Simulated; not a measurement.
A search over several starts for the lowest SCF solution of C₂H₈InP⁺, that is InMe2(PH2) with one electron fewer at the given spin, in a small basis.

```yaml
crystal:
  periodic: [false, false, false]
  atoms:
    - {symbol: In, position_ang: [-0.071743, -0.086509, 0.126292]}
    - {symbol: C, position_ang: [2.096772, -0.155132, 0.138668]}
    - {symbol: H, position_ang: [2.455295, -0.880476, -0.607275]}
    - {symbol: H, position_ang: [2.448073, -0.490555, 1.126998]}
    - {symbol: H, position_ang: [2.536155, 0.829059, -0.077478]}
    - {symbol: C, position_ang: [-1.204155, 1.753470, -0.064009]}
    - {symbol: H, position_ang: [-2.286600, 1.565505, -0.071947]}
    - {symbol: H, position_ang: [-0.923782, 2.270406, -0.994812]}
    - {symbol: H, position_ang: [-0.965606, 2.423773, 0.776630]}
    - {symbol: P, position_ang: [-1.321784, -2.247064, 0.509419]}
    - {symbol: H, position_ang: [-2.288482, -1.974280, -0.508055]}
    - {symbol: H, position_ang: [-0.474153, -3.008189, -0.354430]}
basis:
  gaussian: {orbitals: def2-SVP}
total_charge: 1
magnetization: {spin_polarized: true, initial_magnetization: 1}
hamiltonian: {xc: pbe0, dispersion: d4}
output: {orbitals: {seedname: orbitals}}
```

```sh
$ dft run in.yaml --threads 4 --pin off --events-out ev --progress --plain --max-ram 3916MiB
```

Shortened log:

```
Functional definition: PBE0
  name "PBE0"
  cite "Adamo & Barone, J. Chem. Phys. 110, 6158 (1999) doi:10.1063/1.478522"
  cite "Perdew, Burke & Ernzerhof, Phys. Rev. Lett. 77, 3865 (1996) doi:10.1103/PhysRevLett.77.3865"
  parent pbe
  parameter a = 0.25
  parameter kappa = 0.804
  parameter beta = 0.06672455060314922
  exchange = (1 - a)*pbe_x(kappa = kappa, mu = beta*pi^2/3) + a*exact_x
  correlation = pbe_c(beta = beta)
1209 factors; integrals over basis functions are off by at most 1.2e-3 eV
mean field evaluation 1: about -16631.0810 eV, gradient 5.5e1 eV
mean field evaluation 2: about -16602.3970 eV, gradient 7.8e1 eV
mean field evaluation 4: about -16647.3838 eV, gradient 6.0e0 eV
mean field evaluation 8: about -16647.7785 eV, gradient 1.2e0 eV
mean field evaluation 16: about -16647.7930 eV, gradient 8.1e-3 eV
mean field evaluation 32: about -16647.0782 eV, gradient 6.4e0 eV
mean field -16647.79301994 eV, -611.7951092036 hartree, gradient 2.7e-5 eV, S^2 0.758097; 3 other end points of the search recorded, 0 dependent functions left out
reference -16647.79305480 eV, -611.7951104846 hartree; 28, 27 occupied and 84, 85 virtual orbitals, 1209 factors
Total energy: -16647.96318969 eV, -611.8013628263 hartree
```

It took 11 s on 4 threads of Intel Xeon on a shared host.

In the def2 sets In takes a core potential; there is no spin–orbit coupling.
